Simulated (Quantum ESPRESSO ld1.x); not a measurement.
Pd2+, 44 electrons, occupied as [Kr] 4d8 (the NIST ground configuration). All-electron calculation, Dirac Kohn-Sham, revPBE, spin-unpolarised, spherical densities, point nucleus; open shells fill j = l - 1/2 first. Program: ld1.x of Quantum ESPRESSO 7.5.

Unscreened Slater integrals over Kohn-Sham orbitals (eV). Large and small components are both included. Empty in this configuration: 5s1/2.

integral,value
"F0(4d5/2,4d5/2)",17.928
"F2(4d5/2,4d5/2)",8.9041
"F4(4d5/2,4d5/2)",5.8048
"F0(4d5/2,4d3/2)",18.032
"F2(4d5/2,4d3/2)",8.9564
"G2(4d5/2,4d3/2)",8.9522
"G4(4d5/2,4d3/2)",5.8375
"F0(4d5/2,4p3/2)",20.184
"F2(4d5/2,4p3/2)",9.9052
"G1(4d5/2,4p3/2)",12.441
"G3(4d5/2,4p3/2)",7.5907
"F0(4d5/2,4p1/2)",20.395
"G3(4d5/2,4p1/2)",7.5152
"F0(4d5/2,5s1/2)",11.308
"G2(4d5/2,5s1/2)",2.0059
"F0(4d3/2,4d3/2)",18.138
"F2(4d3/2,4d3/2)",9.0112
"F0(4d3/2,4p3/2)",20.331
"F2(4d3/2,4p3/2)",10.014
"G1(4d3/2,4p3/2)",12.609
"G3(4d3/2,4p3/2)",7.6972
"F0(4d3/2,4p1/2)",20.548
"G1(4d3/2,4p1/2)",12.516
"F0(4d3/2,5s1/2)",11.330
"G2(4d3/2,5s1/2)",1.9502
"F0(4p3/2,4p3/2)",23.474
"F2(4p3/2,4p3/2)",12.310
"F0(4p3/2,4p1/2)",23.812
"G2(4p3/2,4p1/2)",12.453
"F0(4p3/2,5s1/2)",11.741
"G1(4p3/2,5s1/2)",0.80513
"F0(4p1/2,4p1/2)",24.169
"F0(4p1/2,5s1/2)",11.777
"G1(4p1/2,5s1/2)",0.76418
"F0(5s1/2,5s1/2)",9.3687

The run behind this took 0.73 s of wall time on one thread of Intel Xeon at 2.6 GHz. The host was shared, so the time is rough.
